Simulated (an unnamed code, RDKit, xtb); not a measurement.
Species: C6H12, net charge 0, singlet state. SMILES: C/C=C\CCC

Atoms: C1, C2, C3, C4, C5, C6, H7, H8, H9, H10, H11, H12, H13, H14, H15, H16, H17, H18. Bonds: C1-C2, C1-H7, C1-H8, C1-H9, C2-C3, C2-H10, C2-H11, C3-C4, C3-H12, C3-H13, C4-C5, C4-H14, C5-C6, C5-H15, C6-H16, C6-H17, C6-H18.

Optimised bond lengths (Å) and angles (degrees) at several levels: GFN-FF with xtb; UFF with RDKit; GFN1-xTB with xtb; HF/def2-TZVP with the unnamed code; PBE/def2-TZVP with the unnamed code; r2SCAN/def2-TZVP with the unnamed code; wB97X-V/def2-TZVP with the unnamed code.

```csv
coordinate,GFN-FF,UFF,GFN1-xTB,HF/def2-TZVP,PBE/def2-TZVP,r2SCAN/def2-TZVP,wB97X-V/def2-TZVP
C1-C2,?,1.526,1.527,1.525,1.528,1.523,1.526
C1-H7,?,1.110,1.091,1.085,1.100,1.092,1.094
C1-H8,?,1.111,1.091,1.086,1.101,1.094,1.095
C2-C3,?,1.532,1.538,1.531,1.538,1.533,1.533
C2-H10,?,1.111,1.095,1.086,1.102,1.096,1.096
C3-C4,?,1.508,1.503,1.503,1.500,1.495,1.503
C3-H13,?,1.112,1.096,1.088,1.106,1.099,1.099
C4-C5,?,1.345,1.327,1.319,1.342,1.334,1.331
C2-C1-H7,?,109.6,110.1,111.2,111.5,111.5,111.5
C2-C1-H8,?,110.3,110.6,111.2,111.2,111.0,111.0
H7-C1-H8,?,108.6,108.5,107.7,107.6,107.7,107.8
H7-C1-H9,?,108.6,108.5,107.8,107.7,107.8,107.8
H8-C1-H9,?,109.3,108.5,107.7,107.4,107.5,107.6
```

Q: What belongs in the gaps?

A: 
- C1-C2, GFN-FF: 1.520
- C1-H7, GFN-FF: 1.093
- C1-H8, GFN-FF: 1.092
- C2-C3, GFN-FF: 1.531
- C2-H10, GFN-FF: 1.098
- C3-C4, GFN-FF: 1.492
- C3-H13, GFN-FF: 1.098
- C4-C5, GFN-FF: 1.326
- C2-C1-H7, GFN-FF: 112.1
- C2-C1-H8, GFN-FF: 111.2
- H7-C1-H8, GFN-FF: 107.5
- H7-C1-H9, GFN-FF: 107.5
- H8-C1-H9, GFN-FF: 107.1
